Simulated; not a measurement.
`BrB1CN1` + H₂ → `B1CN1` + HBr at 700 K and 1 bar (hydrogenolysis of a B–Br bond).

Program: an electronic-structure code. Geometries: PBE0-D4/def2-TZVP. ΔE: electronic, gas phase. CBS: MP2 limit from def2 TZ/QZ plus the TZ coupled-cluster correction, frozen cores. This one scheme is used for every species. For Br outer-core shells are correlated without core-valence functions, which leaves a few kJ/mol of doubt a bond. Scalar relativity is left out up to krypton.

```json
{"species": "`BrB1CN1`", "CCSD(T)/CBS energy (Eh)": "-2692.68185", "H − E (kJ/mol)": "174.0", "S (J/(mol·K))": "380.2"}
{"species": "H₂", "CCSD(T)/CBS energy (Eh)": "-1.17544", "H − E (kJ/mol)": "46.8", "S (J/(mol·K))": "155.3"}
{"species": "`B1CN1`", "CCSD(T)/CBS energy (Eh)": "-119.91915", "H − E (kJ/mol)": "185.9", "S (J/(mol·K))": "321.1"}
{"species": "HBr", "CCSD(T)/CBS energy (Eh)": "-2573.91920", "H − E (kJ/mol)": "36.5", "S (J/(mol·K))": "223.7"}
```

H − E and S are ideal-gas, rigid-rotor, harmonic terms from PBE0-D4/def2-TZVP. For small species the MP2-based limit differs from directly extrapolated CCSD(T) by up to some mEh (0.8 for H₂); such offsets cancel only in part. 1 Eh = 2625.50 kJ/mol, R = 8.31446 J/(mol·K).

Problem. By hand: ΔE, ΔH, ΔS and ΔG.

Solution. ΔE = (-119.91915) + (-2573.91920) − (-2692.68185) − (-1.17544) = 0.01894 Eh = 49.7 kJ/mol. Δ(H − E) = 185.9 + 36.5 − 174.0 − 46.8 = 1.6, so ΔH = 51.3 kJ/mol. ΔS = 321.1 + 223.7 − 380.2 − 155.3 = 9.3 J/(mol·K). ΔG = 51.3 − 700 × (9.3)/1000 = 44.8 kJ/mol.

Problem. By hand: the equilibrium constant, and the temperature at which ΔG would vanish if ΔH and ΔS stayed fixed.

Solution. log₁₀ K = −ΔG/(RT ln 10) = -3.3. ΔG = 0 at ΔH/ΔS = 5516 K, far beyond where these terms or the molecules hold.

The number of gas molecules stays the same, so ΔS is small and ΔH decides. A doubt of 5 kJ/mol in ΔE shifts log₁₀ K by 0.4 here. These are equilibria of isolated gas molecules and say nothing of rates. Largest T1 diagnostic: 0.013 (customary marks: 0.02 for closed shells, 0.045 for open ones).

Wall times of runs on species here (2 to 7 atoms): PBE0-D4/def2-TZVP relaxation (4 runs), 0.15 to 22 s each; PBE0-D4/def2-TZVP vibrational analysis (4 runs), 0.15 s to 1.7 min each. They ran on 2 threads of various AMD EPYC, Arm Neoverse and Intel Xeon processors (where recorded). Some hosts were shared, so the times are rough. The program was a development build.
